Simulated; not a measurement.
Results at the PBE0-D4/def2-TZVP geometry: LUMO energy (B3LYP/def2-TZVPP) 0.13 eV; size of the dipole moment (B3LYP/def2-TZVPP) 3.24 D; HOMO–LUMO gap (PBE0/def2-TZVPP) 7.50 eV.

Each molecule was computed in one conformer, which needn't be the lowest.

Which molecule gave them?
A. `C[Si](N)(O)S`
B. `C[S][AlH][GeH3]`
C. `CO[SiH](N)S`
D. `[SiH3]C(Cl)I`

A. The others give `C[S][AlH][GeH3]`: -1.80, 1.14, 5.64; `CO[SiH](N)S`: 0.31, 1.24, 7.96; `[SiH3]C(Cl)I`: -1.84, 1.28, 5.93.

B3LYP here is the variant with VWN-RPA as its local correlation; programs differ in this.

Wall times of runs on species here: PBE0-D4/def2-TZVP vibrational analysis (3 runs), 72 s to 3.9 min each. They ran on 4 threads of AMD EPYC 9R45 or Arm Neoverse V2 (where recorded). Some shared hosts; development build.
